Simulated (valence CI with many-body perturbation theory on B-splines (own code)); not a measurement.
## Energy levels of Rf⁷³⁺

Calculated by relativistic CI+MBPT: three valence electrons over a frozen Dirac-Fock core [Ar] 3d10, radial functions for each j: 11 s, 11 p, 9 d, 7 f, 5 g, 2 h, 1 i, with the one-electron correlation potential Σ1, the two-electron term Σ2, the three-electron term Σ3, Breit, model QED; selected CI, second order for the rest (own B-spline code, finite nucleus).

No measured spectrum was set against this ion. As an estimate, large intervals hold to a few tenths of a per cent, small ones and those within an open d or f shell to about a per cent.

Levels 1 to 45 of 71, with energies above the lowest level, (4s^2 4p1/2) J=1/2. "Leading %" is the weight of the configuration and term that name the level; weights of strongly mixed levels are sums over their largest components and can fall short. In the jj column 3d3/2^4 stands for four electrons in 3d with j = 3/2.

| No. | Configuration | Term | J | E (eV) | Leading % | Leading jj | g |
| --- | --- | --- | --- | --- | --- | --- | --- |
| 1 | 4s²4p | ²P° | 1/2 | 0.0 | 100 | 4s^2 4p1/2 (100 %) | 0.648 |
| 2 | 4s4p² | ⁴P | 1/2 | 186.2 | 48 | 4s 4p1/2^2 (100 %) | 2.038 |
| 3 | 4s²4p | ²P° | 3/2 | 625.2 | 100 | 4s^2 4p3/2 (100 %) | 1.322 |
| 4 | 4s4p² | ⁴P | 3/2 | 787.6 | 87 | 4s 4p1/2 4p3/2 (100 %) | 1.617 |
| 5 | 4s4p² | ²D | 5/2 | 802.2 | 64 | 4s 4p1/2 4p3/2 (99 %) | 1.326 |
| 6 | 4s4p² | ²D | 3/2 | 820.3 | 55 | 4s 4p1/2 4p3/2 (95 %) | 1.013 |
| 7 | 4s4p² | ²P | 1/2 | 823.2 | 68 | 4s 4p1/2 4p3/2 (100 %) | 1.299 |
| 8 | 4s²4d | ²D | 3/2 | 901.1 | 95 | 4s^2 4d3/2 (95 %) | 0.798 |
| 9 | 4p³ | ²P° | 3/2 | 1005.5 | 46 | 4p1/2^2 4p3/2 (94 %) | 1.307 |
| 10 | 4s²4d | ²D | 5/2 | 1018.0 | 99 | 4s^2 4d5/2 (99 %) | 1.191 |
| 11 | 4s4p4d | ⁴F° | 3/2 | 1049.4 | 75 | 4s 4p1/2 4d3/2 (98 %) | 0.513 |
| 12 | 4s4p4d | ⁴F° | 5/2 | 1063.5 | 39 | 4s 4p1/2 4d3/2 (99 %) | 1.011 |
| 13 | 4s4p4d | ⁴D° | 1/2 | 1084.6 | 53 | 4s 4p1/2 4d3/2 (100 %) | 0.422 |
| 14 | 4s4p4d | ²P° | 3/2 | 1089.0 | 32 | 4s 4p1/2 4d3/2 (96 %) | 1.237 |
| 15 | 4s4p4d | ⁴P° | 5/2 | 1182.2 | 39 | 4s 4p1/2 4d5/2 (100 %) | 1.354 |
| 16 | 4s4p4d | ²F° | 7/2 | 1193.7 | 40 | 4s 4p1/2 4d5/2 (99 %) | 1.229 |
| 17 | 4s4p4d | ²F° | 5/2 | 1203.1 | 51 | 4s 4p1/2 4d5/2 (99 %) | 1.032 |
| 18 | 4s4p4d | ²P° | 3/2 | 1205.5 | 39 | 4s 4p1/2 4d5/2 (98 %) | 1.118 |
| 19 | 4p²4d | ²D | 3/2 | 1262.1 | 43 | 4p1/2^2 4d3/2 (99 %) | 0.782 |
| 20 | 4s²4f | ²F° | 5/2 | 1295.3 | 99 | 4s^2 4f5/2 (99 %) | 0.847 |
| 21 | 4s²4f | ²F° | 7/2 | 1334.1 | 98 | 4s^2 4f7/2 (98 %) | 1.134 |
| 22 | 4p²4d | ²D | 5/2 | 1392.8 | 36 | 4p1/2^2 4d5/2 (97 %) | 1.186 |
| 23 | 4s4p² | ⁴P | 5/2 | 1420.0 | 64 | 4s 4p3/2^2 (99 %) | 1.442 |
| 24 | 4s4p² | ²S | 1/2 | 1447.7 | 67 | 4s 4p3/2^2 (100 %) | 1.958 |
| 25 | 4s4p² | ²P | 3/2 | 1451.7 | 56 | 4s 4p3/2^2 (96 %) | 1.174 |
| 26 | 4s4p4f | ⁴G | 5/2 | 1457.8 | 67 | 4s 4p1/2 4f5/2 (99 %) | 0.697 |
| 27 | 4s4p4f | ⁴G | 7/2 | 1469.8 | 38 | 4s 4p1/2 4f5/2 (98 %) | 0.990 |
| 28 | 4s4p4f | ²D | 5/2 | 1477.6 | 30 | 4s 4p1/2 4f5/2 (98 %) | 1.064 |
| 29 | 4s4p4f | ⁴F | 3/2 | 1478.7 | 46 | 4s 4p1/2 4f5/2 (96 %) | 0.664 |
| 30 | 4s4p4f | ⁴D | 7/2 | 1499.2 | 38 | 4s 4p1/2 4f7/2 (99 %) | 1.220 |
| 31 | 4s4p4f | ²G | 9/2 | 1511.4 | 41 | 4s 4p1/2 4f7/2 (100 %) | 1.178 |
| 32 | 4s4p4f | ²G | 7/2 | 1515.3 | 44 | 4s 4p1/2 4f7/2 (99 %) | 1.051 |
| 33 | 4s4p4f | ²D | 5/2 | 1517.9 | 42 | 4s 4p1/2 4f7/2 (96 %) | 1.065 |
| 34 | 4p³ | ⁴S° | 3/2 | 1623.2 | 54 | 4p1/2 4p3/2^2 (98 %) | 1.447 |
| 35 | 4p³ | ²D° | 5/2 | 1624.8 | 91 | 4p1/2 4p3/2^2 (91 %) | 1.178 |
| 36 | 4p³ | ²P° | 1/2 | 1638.5 | 94 | 4p1/2 4p3/2^2 (94 %) | 0.654 |
| 37 | 4p²4f | ²F° | 5/2 | 1668.3 | 41 | 4p1/2^2 4f5/2 (98 %) | 0.848 |
| 38 | 4s4p4d | ⁴D° | 3/2 | 1688.5 | 45 | 4s 4p3/2 4d3/2 (100 %) | 1.270 |
| 39 | 4s4p4d | ⁴P° | 1/2 | 1688.9 | 82 | 4s 4p3/2 4d3/2 (99 %) | 2.204 |
| 40 | 4s4p4d | ⁴D° | 5/2 | 1689.8 | 43 | 4s 4p3/2 4d3/2 (95 %) | 1.219 |
| 41 | 4s4p4d | ²F° | 7/2 | 1696.0 | 44 | 4s 4p3/2 4d3/2 (98 %) | 1.209 |
| 42 | 4p²4f | ²F° | 7/2 | 1709.5 | 37 | 4p1/2^2 4f7/2 (99 %) | 1.133 |
| 43 | 4s4p4d | ²D° | 3/2 | 1715.7 | 59 | 4s 4p3/2 4d3/2 (97 %) | 0.981 |
| 44 | 4s4p4d | ²F° | 5/2 | 1722.4 | 64 | 4s 4p3/2 4d3/2 (97 %) | 0.954 |
| 45 | 4s4p4d | ²P° | 1/2 | 1724.7 | 69 | 4s 4p3/2 4d3/2 (95 %) | 0.582 |

The ionisation energy to 4s² ¹S0 of the next ion comes out as 6204.8 eV (NIST: 6200 ± 90 eV (theoretical)). All 71 levels together are meant to be complete up to 2040.4 eV.

The calculation behind this took 3.2 min of wall time on one thread of Intel Xeon Platinum 8488C (Sapphire Rapids). The host was shared with other jobs.
